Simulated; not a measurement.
## Nudged elastic band run: Cl2H4Sn

input.yaml

```yaml
crystal:
  periodic: [false, false, false]
  atoms:
    - { symbol: Sn, position_ang: [-0.270836, -0.466647, -0.146511] }
    - { symbol: Cl, position_ang: [-0.217199, -0.604258, 2.194363] }
    - { symbol: Cl, position_ang: [1.948588, -0.549929, -0.896355] }
    - { symbol: H, position_ang: [-0.910436, 1.042484, -0.56337] }
    - { symbol: H, position_ang: [-1.062478, -1.844977, -0.725214] }
    - { symbol: H, position_ang: [1.735231, 2.850056, 1.327363] }
    - { symbol: H, position_ang: [1.37683, 2.538172, 1.904422] }
basis:
  gaussian: { orbitals: def2-SVP }
hamiltonian:
  xc: hf
neb:
  order_check: false
  images: 5
  f_tol: 0.05
  max_iterations: 60
  final_atoms:
    - { symbol: Sn, position_ang: [0.1780281, 0.25650823, -0.70387755] }
    - { symbol: Cl, position_ang: [-0.03211071, 0.64434762, 3.58279506] }
    - { symbol: Cl, position_ang: [1.93066828, -0.57537172, -2.06274884] }
    - { symbol: H, position_ang: [-1.01615067, 0.82755162, -1.77266069] }
    - { symbol: H, position_ang: [-0.35088195, -1.05762251, 0.23093382] }
    - { symbol: H, position_ang: [0.87003829, 1.50957969, 0.21209188] }
    - { symbol: H, position_ang: [1.02010866, 1.35990807, 3.60816433] }
  initial_path:
    images:
      - { positions_ang: [[-0.270836, -0.466647, -0.146511], [-0.217199, -0.604258, 2.194363], [1.948588, -0.549929, -0.896355], [-0.910436, 1.042484, -0.56337], [-1.062478, -1.844977, -0.725214], [1.735231, 2.850056, 1.327363], [1.37683, 2.538172, 1.904422]] }
      - { positions_ang: [[-0.18269509, -0.3123242, -0.09465187], [-0.13950127, -0.39099167, 2.38580785], [2.05225018, -0.37684959, -0.86806135], [-0.88061123, 1.1661026, -0.57023506], [-0.98836527, -1.70528684, -0.66462903], [1.5166618, 2.43714182, 1.09181604], [1.22196087, 2.14710888, 1.81465141]] }
      - { positions_ang: [[-0.09455417, -0.15800139, -0.04279274], [-0.06180354, -0.17772534, 2.57725271], [2.15591237, -0.20377018, -0.83976771], [-0.85078646, 1.28972119, -0.57710011], [-0.91425253, -1.56559668, -0.60404405], [1.2980926, 2.02422764, 0.85626908], [1.06709173, 1.75604577, 1.72488082]] }
      - { positions_ang: [[-0.00641326, -0.00367859, 0.00906639], [0.01589419, 0.03554099, 2.76869756], [2.25957455, -0.03069078, -0.81147406], [-0.82096169, 1.41333979, -0.58396517], [-0.8401398, -1.42590652, -0.54345908], [1.0795234, 1.61131346, 0.62072212], [0.9122226, 1.36498265, 1.63511023]] }
      - { positions_ang: [[0.0550672, 0.08305035, -0.22858159], [-0.00010744, 0.23847654, 3.04006339], [2.14993912, -0.21225109, -1.22856565], [-0.88602468, 1.21807707, -0.98019701], [-0.67705385, -1.30314519, -0.28532811], [1.00969503, 1.5774022, 0.48451204], [0.94818462, 1.36329112, 2.29279493]] }
      - { positions_ang: [[0.11654765, 0.16977929, -0.46622957], [-0.01610907, 0.44141208, 3.31142923], [2.0403037, -0.39381141, -1.64565725], [-0.95108768, 1.02281434, -1.37642885], [-0.5139679, -1.18038385, -0.02719715], [0.93986666, 1.54349094, 0.34830196], [0.98414664, 1.3615996, 2.95047963]] }
      - { positions_ang: [[0.1780281, 0.25650823, -0.70387755], [-0.03211071, 0.64434762, 3.58279506], [1.93066828, -0.57537172, -2.06274884], [-1.01615067, 0.82755162, -1.77266069], [-0.35088195, -1.05762251, 0.23093382], [0.87003829, 1.50957969, 0.21209188], [1.02010866, 1.35990807, 3.60816433]] }
```

Launched with:

```bash
$ dft run input.yaml --threads 1 --pin off --max-ram 2048MiB --backend cpu --events-out ev --progress --plain --runs-dir out
```

Output, in part (warnings, iteration lines, the closing report on the highest movable image, with atoms numbered from 0):

```
NEB end point (image 0): max|allowed force component| = 2.023e-2 eV/Å (the criterion of neb.relax_end_points is 1.000e-2)
NEB end point (image 6): max|allowed force component| = 2.341e-2 eV/Å (the criterion of neb.relax_end_points is 1.000e-2)
NEB iter   1: max|band force component| = 4.462e0 eV/Å  barrier→ = 3.7537 eV  barrier← = 3.1865 eV  Δτ_max = 0.2000 Å  (189 SCF iters)
NEB iter   2: max|band force component| = 7.082e0 eV/Å  barrier→ = 2.1428 eV  barrier← = 1.5755 eV  Δτ_max = 0.0995 Å  (145 SCF iters)
NEB iter   3: max|band force component| = 1.820e0 eV/Å  barrier→ = 2.1904 eV  barrier← = 1.6232 eV  Δτ_max = 0.2000 Å  (122 SCF iters)
NEB iter   4: max|band force component| = 1.122e0 eV/Å  barrier→ = 2.2641 eV  barrier← = 1.6969 eV  Δτ_max = 0.2000 Å  (126 SCF iters)
NEB iter   5: max|band force component| = 9.826e-1 eV/Å  barrier→ = 2.3843 eV  barrier← = 1.8171 eV  CI = image 3  Δτ_max = 0.2000 Å  (131 SCF iters)
NEB iter   6: max|band force component| = 9.455e-1 eV/Å  barrier→ = 2.6418 eV  barrier← = 2.0746 eV  CI = image 3  Δτ_max = 0.1013 Å  (136 SCF iters)
NEB iter   7: max|band force component| = 2.105e0 eV/Å  barrier→ = 2.5450 eV  barrier← = 1.9777 eV  CI = image 3  Δτ_max = 0.0506 Å  (126 SCF iters)
NEB iter   8: max|band force component| = 5.366e-1 eV/Å  barrier→ = 2.5213 eV  barrier← = 1.9541 eV  CI = image 3  Δτ_max = 0.1014 Å  (127 SCF iters)
NEB iter   9: max|band force component| = 1.566e-1 eV/Å  barrier→ = 2.4856 eV  barrier← = 1.9184 eV  CI = image 3  Δτ_max = 0.1982 Å  (128 SCF iters)
NEB iter  10: max|band force component| = 5.177e0 eV/Å  barrier→ = 2.4209 eV  barrier← = 1.8536 eV  CI = image 3  Δτ_max = 0.1006 Å  (124 SCF iters)
NEB iter  11: max|band force component| = 5.305e-1 eV/Å  barrier→ = 2.3924 eV  barrier← = 1.8251 eV  CI = image 3  Δτ_max = 0.2000 Å  (124 SCF iters)
NEB iter  12: max|band force component| = 2.453e-1 eV/Å  barrier→ = 2.3473 eV  barrier← = 1.7801 eV  CI = image 3  Δτ_max = 0.2000 Å  (134 SCF iters)
NEB iter  13: max|band force component| = 2.443e-1 eV/Å  barrier→ = 2.3336 eV  barrier← = 1.7664 eV  CI = image 3  Δτ_max = 0.1001 Å  (133 SCF iters)
NEB iter  14: max|band force component| = 1.524e-1 eV/Å  barrier→ = 2.3300 eV  barrier← = 1.7627 eV  CI = image 3  Δτ_max = 0.1002 Å  (136 SCF iters)
NEB iter  15: max|band force component| = 2.431e-1 eV/Å  barrier→ = 2.3289 eV  barrier← = 1.7616 eV  CI = image 3  Δτ_max = 0.0500 Å  (134 SCF iters)
NEB iter  16: max|band force component| = 1.433e-1 eV/Å  barrier→ = 2.3280 eV  barrier← = 1.7607 eV  CI = image 3  Δτ_max = 0.0500 Å  (131 SCF iters)
NEB iter  17: max|band force component| = 5.386e-2 eV/Å  barrier→ = 2.3277 eV  barrier← = 1.7604 eV  CI = image 3  Δτ_max = 0.1000 Å  (130 SCF iters)
NEB iter  18: max|band force component| = 4.221e-2 eV/Å  barrier→ = 2.3277 eV  barrier← = 1.7604 eV  CI = image 3  Δτ_max = 0.0000 Å  (265 SCF iters)
Total energy: -30866.99993754 eV, -1134.3413253006 hartree
Atom 0 at     0.176853     0.204148    -0.111095 Å, force    -0.000045     0.000089    -0.002577 eV/Å
Atom 1 at    -0.746760     0.707831     2.493549 Å, force    -0.000075    -0.000136     0.000410 eV/Å
Atom 2 at     1.926373     0.233900    -1.718006 Å, force    -0.001272    -0.000272     0.001009 eV/Å
Atom 3 at    -0.887604     1.378189    -0.658608 Å, force     0.001176    -0.000619     0.000660 eV/Å
Atom 4 at    -0.078990    -1.428796     0.170236 Å, force     0.000414     0.000772     0.000290 eV/Å
Atom 5 at     1.441832     0.937738     1.141331 Å, force    -0.000066     0.000410     0.000386 eV/Å
Atom 6 at     0.767996     0.931891     1.777290 Å, force    -0.000132    -0.000244    -0.000179 eV/Å
Dipole moment:    -0.062764    -0.118860    -0.340163 e Å
```

The run converged. A structure lower than the last end lies on the path between it and the top, so the climb from that side starts below the end, which may itself be a saddle point or a shallow side well. Neighbouring images differ by up to 1.9 eV, so the band resolves the path poorly. A vibrational analysis at the climbing image gives one clearly imaginary mode, 1254i cm⁻¹: a first-order saddle point. The orbitals stay closed-shell, which can raise the energy where a bond breaks towards radicals; this wasn't checked here.

Final band (atoms are numbered from 1 in the order of the input):

| image | path coordinate (Å) | energy (eV) | Sn1–Cl2 (Å) | H6–H7 (Å) | Sn1–H6 (Å) |
| --- | --- | --- | --- | --- | --- |
| 0 | 0.00 | 0.00 | 2.35 | 0.75 | 4.15 |
| 1 | 1.72 | 0.01 | 2.35 | 0.75 | 4.31 |
| 2 | 3.43 | 0.39 | 2.37 | 0.74 | 3.16 |
| 3 | 5.15 | 2.33 | 2.81 | 0.93 | 1.93 |
| 4 | 6.60 | 0.59 | 3.60 | 2.30 | 1.70 |
| 5 | 8.06 | 0.54 | 4.12 | 3.71 | 1.70 |
| 6 | 9.52 | 0.57 | 4.31 | 3.40 | 1.70 |

Time of the run: 2.3 min on 1 thread of Arm Neoverse V2 (shared host), peak memory 0.16 GiB.
